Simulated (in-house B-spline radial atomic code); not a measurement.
Radial electron density of the americium ion Am⁴⁶⁺, [Kr] 4d10 4f3. Computed with an all-electron radial atomic-structure program (B-spline basis): scalar-relativistic (X2C) Hartree-Fock, spin-polarised, averaged over the determinants with the given up and down occupations, Fermi nucleus of rms radius 5.9048 fm.

One-electron X2C: radii and densities carry no picture-change correction, so inner-shell <1/r> comes out high (for 1s by about 2 % at Z = 33, 5 % at 54, 10 % at 75, 30 % at 118) and <r> low.

Columns: r (bohr), 4πr²n(r) (electrons per bohr), bar.

```
0.000211    7.694 ##
0.000253    9.627 ##
0.000303    11.95 ###
0.000363    14.77 ###
0.000436    18.22 ####
0.000523    22.35 #####
0.000627    27.27 ######
0.000752    33.13 ########
0.000902    40.05 #########
 0.00108    48.04 ###########
  0.0013    57.51 #############
 0.00156    68.08 ################
 0.00187    79.72 ###################
 0.00224    92.24 ######################
 0.00269    105.5 #########################
 0.00322    118.3 ############################
 0.00386    130.4 ##############################
 0.00464    140.5 #################################
 0.00556    147.2 ##################################
 0.00667    149.7 ###################################
   0.008    147.4 ##################################
 0.00959    140.8 #################################
  0.0115    131.7 ###############################
  0.0138    123.4 #############################
  0.0166    120.5 ############################
  0.0199    126.6 ##############################
  0.0238    142.5 #################################
  0.0286    164.6 ######################################
  0.0343    183.2 ###########################################
  0.0411    188.7 ############################################
  0.0493    177.4 #########################################
  0.0591    158.1 #####################################
  0.0709      148 ###################################
  0.0851    157.4 #####################################
   0.102    174.3 #########################################
   0.122    172.3 ########################################
   0.147    138.4 ################################
   0.176    98.54 #######################
   0.211    84.14 ####################
   0.253    93.51 ######################
   0.304    93.13 ######################
   0.365    66.22 ###############
   0.437    31.77 #######
   0.524    9.691 ##
   0.629    1.762 
   0.755   0.1779 
   0.905 0.009289 
    1.09 0.0001983
```

On this grid the curve has 4 maxima, near 0.00667, 0.0411, 0.102, 0.253 bohr.

The 4f up radial function P(r) = rR(r), positive near the nucleus:

| r (bohr) | P |
| --- | --- |
| 0.0166 | 0.003569 |
| 0.0238 | 0.01219 |
| 0.0343 | 0.04002 |
| 0.0493 | 0.1201 |
| 0.0709 | 0.3222 |
| 0.102 | 0.7399 |
| 0.147 | 1.381 |
| 0.211 | 1.937 |
| 0.304 | 1.864 |
| 0.437 | 1.071 |
| 0.629 | 0.295 |
| 0.905 | 0.02781 |

The run behind this took 0.39 s on one thread (processor not recorded).
